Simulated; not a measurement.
C₂H₇BBrN (`CCB(N)Br`). Charge 0, multiplicity 1. Correlated methods include outer-core shells of Br, which these sets cover unevenly. Scalar relativity is left out up to krypton.

Z-matrix (Å, degrees):
```
C
C 1 1.528
H 1 1.093 2 111.3
H 1 1.092 2 111.0 3 119.6
H 1 1.092 2 111.3 3 -120.1
B 2 1.567 1 114.5 3 -61.4
H 2 1.097 1 109.0 3 178.1
H 2 1.097 1 109.9 3 62.4
Br 6 1.953 2 119.4 1 -56.0
N 6 1.386 2 124.1 1 124.5
H 10 1.006 6 122.0 2 -0.6
H 10 1.005 6 123.4 2 179.1
```

**Question.** Give the diagnostics of a CCSD(T)/def2-TZVPP run (frozen core). (An estimate is asked.)

**Answer.** The program gave: T1 = 0.0094, largest single amplitude 0.022, largest double 0.020, (T) share of the correlation energy 3.7 %, 8 CCSD cycles. The RHF solution is stable towards an unrestricted one. T1 lies under the customary mark of 0.02 for closed shells.
